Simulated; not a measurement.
Results of a calculation; reference values are marked as such.
Th LVI, configuration [Ar] 3d10 4s2 4p5. Level of theory: Dirac Kohn-Sham, PBE, spin-unpolarised, spherical densities, point nucleus; open shells are shared between the two j in proportion to 2j + 1 (a radial shooting solver on a logarithmic mesh with Libxc functionals).

Unscreened Slater integrals over Kohn-Sham orbitals (eV). Large and small components are both included.

F0(4p3/2,4p3/2): 76.490
F2(4p3/2,4p3/2): 39.400
F0(4p3/2,4p1/2): 79.386
G2(4p3/2,4p1/2): 38.885
F0(4p3/2,4s1/2): 78.745
G1(4p3/2,4s1/2): 51.780
F0(4p3/2,3d5/2): 96.903
F2(4p3/2,3d5/2): 28.387
G1(4p3/2,3d5/2): 9.0389
G3(4p3/2,3d5/2): 9.2304
F0(4p1/2,4p1/2): 82.862
F0(4p1/2,4s1/2): 82.054
G1(4p1/2,4s1/2): 54.131
F0(4p1/2,3d5/2): 103.33
G3(4p1/2,3d5/2): 10.442
F0(4s1/2,4s1/2): 81.355
F0(4s1/2,3d5/2): 101.42
G2(4s1/2,3d5/2): 9.9467
F0(3d5/2,3d5/2): 174.96
F2(3d5/2,3d5/2): 89.994
F4(3d5/2,3d5/2): 58.102

Cost: the run behind this took 0.08 s of wall time on one thread (processor not recorded).
